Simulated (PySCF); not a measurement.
NICS in rings of unrelated molecules.

NICS = −σ at a ghost point: NICS(0) at the centroid of the ring atoms, NICS(1) 1 Å to either side along the normal of their mean plane, zz for the tensor component along that normal. Level: GIAO PBE0/pcSseg-1 (PySCF, non-relativistic, gas phase) on the GFN2-xTB geometries, one conformer each. Atom numbers follow the mapped SMILES.

Problem. Order these rings by mean NICS(1)zz, lowest (most negative) first (ppm).
A. ring C3–C4–C5–C7–Si8 in `[CH3:1][S:2][C:3]1=[CH:4][C:5]([F:6])=[CH:7][SiH2:8]1`
B. ring N4–C5–C6–C7–N8 in `[CH:1]#[C:2][CH2:3][N:4]1[CH2:5][CH2:6][CH:7]=[N:8]1`
C. ring C5–C6–C7–C8–C9–C10 in `[O:1]=[S:2](=[O:3])([OH:4])[c:5]1[cH:6][cH:7][cH:8][cH:9][cH:10]1`
D. ring C2–C3–C4–C5–N7–N8 in `[CH3:1][c:2]1[cH:3][cH:4][c:5]([CH3:6])[n:7][n:8]1`
E. ring C6–C7–C8–C9–C10 in `[O:1]=[S:2](=[O:3])([OH:4])[CH:5]=[C:6]1[CH:7]=[CH:8][CH:9]=[CH:10]1`
F. ring Si4–C5–Si6–C7–C9 in `[F:1][CH:2]([F:3])[Si@@H:4]1[CH2:5][SiH2:6][C@H:7]([F:8])[CH2:9]1`
G. ring C3–C4–N5–N6–C7 in `[CH2:1]=[CH:2][c:3]1[cH:4][n:5][nH:6][c:7]1[CH3:8]`

Solution. C (-29.1), G (-27.5), D (-26.5), B (-3.9), F (-1.6), A (1.5), E (5.3).

```
                        SMILES                                                       ring  NICS(0)  NICS(1)  NICS(1)zz   HOMA  rms pucker (Å)  ring atoms with four or more neighbours
            O=S(=O)(O)c1ccccc1           6-membered carbocycle; formal bonds all aromatic     -9.4    -11.7      -29.1   0.99            0.00                                        0
                C=Cc1cn[nH]c1C        5-membered ring with 2 N; formal bonds all aromatic    -12.1    -11.0      -27.5   0.94            0.00                                        0
                  Cc1ccc(C)nn1        6-membered ring with 2 N; formal bonds all aromatic     -5.2    -11.1      -26.5   0.97            0.00                                        0
                  C#CCN1CCC=N1  5-membered ring with 2 N; formal bonds 1 double, 4 single     -3.8     -3.1       -3.9      –            0.05                                        2
FC(F)[Si@@H]1C[SiH2][C@H](F)C1         5-membered ring with 2 Si; formal bonds all single     -3.1     -3.1       -1.6      –            0.19                                        5
           CSC1=CC(F)=C[SiH2]1   5-membered ring with Si; formal bonds 2 double, 3 single     -2.0     -2.0        1.5      –            0.00                                        1
         O=S(=O)(O)C=C1C=CC=C1     5-membered carbocycle; formal bonds 2 double, 3 single      4.5     -0.7        5.3  -0.20            0.00                                        0
```

NICS(0) gives another order. The isotropic NICS(1) gives another order. Over the 4 rings with a HOMA value its correlation coefficient with NICS(1)zz is -1.00. HOMA uses Krygowski's 1993 parameters; it is left out where a ring has a four-coordinate atom, a triple bond, no multiple bond or a kind of bond without parameters. NICS(1) and NICS(1)zz are means over the two faces.

Cost: 7 timed runs behind this (PBE0/pcSseg-1 NMR shielding; inputs of 15 to 18 atoms) took 25 to 75 s of wall time each (median 58 s), on one thread of Arm Neoverse N1 (where recorded). Some machines were shared with other jobs.
